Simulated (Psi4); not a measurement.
Here is a job for Psi4.
```
memory 2 GB

molecule mol {
1 1
C     1.229002   -0.376044   -0.006615
C     0.082470    0.601032   -0.001554
O    -1.187187   -0.179769   -0.072140
H    -1.974657    0.385114    0.075086
H     0.076743    1.220246    0.897416
H     0.082282    1.229470   -0.893188
H     2.164696    0.175836   -0.029370
H     1.232477   -0.994834    0.888186
H     1.195690   -1.010221   -0.888520
H    -1.148565   -0.917390    0.576526
}

set {
  basis 6-31g**
  reference rks
  scf_type pk
  puream true
  d_convergence 1e-8
  dft_radial_points 99
  dft_spherical_points 590
}

energy('wb97x')
print_variables()
```

Q: Estimate the number of basis functions that WB97X/6-31G** in Psi4 returns for this input.

A: 77

Q: What is the computed nuclear repulsion energy (WB97X/6-31G**)?

A: 89.0308 Eh

Q: Give the total energy at the level WB97X/6-31G**.

A: -155.313660 Ha

Q: Roughly what does it cost on one core?

A: about 40 core-seconds (a rough figure).
